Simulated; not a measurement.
The iodine ion I3+, 50 electrons, occupied as [Kr] 4d10 5s2 5p1.5 4f0.5 (fractional occupations, a model configuration).

All-electron calculation, Dirac Kohn-Sham, PBE, spin-unpolarised, spherical densities, point nucleus; open shells fill j = l - 1/2 first. Program: a radial shooting solver on a logarithmic mesh with Libxc functionals.

Energy parts (hartree):
part                        energy
total                  -7116.47227
kinetic                 7543.72421
electron-nucleus      -17237.00832
Hartree                 2757.40605
exchange-correlation    -180.59420

Orbitals (lengths in bohr, moments of r in powers of bohr; r(90%) holds 90 % of the orbital's charge):
1s1/2: occ. 2; eigenvalue (hartree) -1212.517; <r> 0.02722; r(90%) 0.0490
2s1/2: occ. 2; eigenvalue (hartree) -188.2972; <r> 0.1167; r(90%) 0.181
2p1/2: occ. 2; eigenvalue (hartree) -176.7391; <r> 0.09846; r(90%) 0.162
2p3/2: occ. 4; eigenvalue (hartree) -165.7600; <r> 0.1041; r(90%) 0.169
3s1/2: occ. 2; eigenvalue (hartree) -38.96259; <r> 0.3137; r(90%) 0.461
3p1/2: occ. 2; eigenvalue (hartree) -34.18523; <r> 0.3040; r(90%) 0.457
3p3/2: occ. 4; eigenvalue (hartree) -32.11869; <r> 0.3155; r(90%) 0.473
3d3/2: occ. 4; eigenvalue (hartree) -23.70534; <r> 0.2864; r(90%) 0.450
3d5/2: occ. 6; eigenvalue (hartree) -23.27076; <r> 0.2901; r(90%) 0.455
4s1/2: occ. 2; eigenvalue (hartree) -7.81805; <r> 0.7397; r(90%) 1.07
4p1/2: occ. 2; eigenvalue (hartree) -6.15064; <r> 0.7723; r(90%) 1.13
4p3/2: occ. 4; eigenvalue (hartree) -5.74795; <r> 0.8003; r(90%) 1.17
4d3/2: occ. 4; eigenvalue (hartree) -3.06619; <r> 0.9101; r(90%) 1.39
4d5/2: occ. 6; eigenvalue (hartree) -3.00278; <r> 0.9211; r(90%) 1.40
4f5/2: occ. 0.5; eigenvalue (hartree) -0.49687; <r> 2.560; r(90%) 4.38
4f7/2: occ. 0; eigenvalue (hartree) -0.49555; <r> 2.575; r(90%) 4.40
5s1/2: occ. 2; eigenvalue (hartree) -1.71537; <r> 1.830; r(90%) 2.62
5p1/2: occ. 1.5; eigenvalue (hartree) -1.30543; <r> 2.067; r(90%) 2.99
5p3/2: occ. 0; eigenvalue (hartree) -1.25212; <r> 2.136; r(90%) 3.09
5d3/2: occ. 0; eigenvalue (hartree) -0.71328; <r> 2.920; r(90%) 4.29
5d5/2: occ. 0; eigenvalue (hartree) -0.70745; <r> 2.945; r(90%) 4.32
5f5/2: occ. 0; eigenvalue (hartree) -0.28816; <r> 5.850; r(90%) 8.89
5f7/2: occ. 0; eigenvalue (hartree) -0.28751; <r> 5.864; r(90%) 8.91
6s1/2: occ. 0; eigenvalue (hartree) -0.65541; <r> 3.944; r(90%) 5.54
6p1/2: occ. 0; eigenvalue (hartree) -0.53452; <r> 4.478; r(90%) 6.30
6p3/2: occ. 0; eigenvalue (hartree) -0.52094; <r> 4.583; r(90%) 6.44

The highest occupied level is 4f5/2 at -13.521 eV. The configuration is held as typed, so some empty levels lie below it. Summed over all electrons, <r^2> = 36.22 bohr^2, which gives a Langevin (diamagnetic) susceptibility term of -28.7 x 10^-6 cm^3/mol. The density falls to 0.001 e/bohr^3 at r = 3.76 bohr.

Cost: the calculation behind this took 0.16 s of wall time on one thread (processor not recorded).
